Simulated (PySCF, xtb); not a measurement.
propan-2-ylcyclopropane (C₆H₁₂), SMILES CC(C)C1CC1.

GFN2-xTB (xtb) at its own geometry gives an orbital gap of 9.65 eV and a dipole moment of 0.19 D.

Geometry optimised at B3LYP-D3(BJ)/def2-SVP. The values are those of a single conformer.

Task: What does PySCF with B3LYP/def2-TZVP give? (An estimate is asked for; the answer gives what the named calculation found.)

Result: gap 8.53 eV (levels -7.61 and 0.93 eV), dipole 0.20 D.
